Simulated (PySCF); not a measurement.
The vertical singlet excitations below were computed for one of the candidates. Level of theory: TDDFT CAM-B3LYP/def2-SVPD, vertical, gas phase, core orbitals frozen in the response (PySCF 2.14.0, density-fitted response routines). Geometries: GFN2-xTB, one conformer each.

```
state  E (eV)       f
   S1    8.18  0.0090
   S2    8.78   0.023
   S3    8.90   0.053
   S4    9.16   0.017
   S5    9.23   0.021
   S6    9.30   0.012
   S7    9.59  0.0040
   S8    9.65  0.0056
```

Orbital energies (eV): HOMO-3 -12.04, HOMO-2 -10.95, HOMO-1 -10.94, HOMO -10.09, LUMO 1.18, LUMO+1 1.61, LUMO+2 1.83.

Question: Which structure fits? All have the formula C4H8F2O2.
A. `CCOC(F)(F)OC`
B. `CC(OCF)OCF`
C. `CCOCOC(F)F`
D. `COC[C@H](F)OCF`

Answer: C. Its S1 lies at 8.18 eV; the nearest of the others has S1 at 8.57 eV. S1 is HOMO→LUMO (88%). Löwdin shares by element: HOMO oxygen 55% or more, carbon 14% or more, hydrogen 13% or more (atoms not listed hold the other 18%); LUMO carbon 41% or more, hydrogen 7% or more (atoms not listed hold the other 51%). At the same level the other candidates give, for their lowest levels:
- `CCOC(F)(F)OC`: 8.67 eV (f 0.019); 8.95 eV (f 0.011); 9.33 eV (f 0.017); 9.52 eV (f 0.002); 9.62 eV (f 0.017); T1 8.52 eV; HOMO -10.31, LUMO 1.29 eV
- `COC[C@H](F)OCF`: 7.60 eV (f 0.006); 8.23 eV (f 0.007); 8.46 eV (f 0.066); 8.67 eV (f 0.017); 9.03 eV (f 0.005); T1 7.39 eV; HOMO -9.33, LUMO 1.33 eV
- `CC(OCF)OCF`: 8.57 eV (f 0.012); 9.00 eV (f 0.018); 9.11 eV (f 0.038); 9.20 eV (f 0.023); 9.28 eV (f 0.002); T1 8.37 eV; HOMO -10.21, LUMO 1.28 eV

The values belong to the conformer `[CH3:1][CH2:2][O:3][CH2:4][O:5][CH:6]([F:7])[F:8]`: C1–C2–O3–C4 179°, C2–O3–C4–O5 69°, O3–C4–O5–C6 62°, C4–O5–C6–F7 88°.
Triplets come from the Tamm–Dancoff approximation.

Cost: 4 timed runs behind this (TDDFT CAM-B3LYP/def2-SVPD; inputs of 16 atoms) needed 60 s to 2 min of wall time each, on one thread of various Arm Neoverse processors. The hosts were shared with other jobs, which can slow a run.
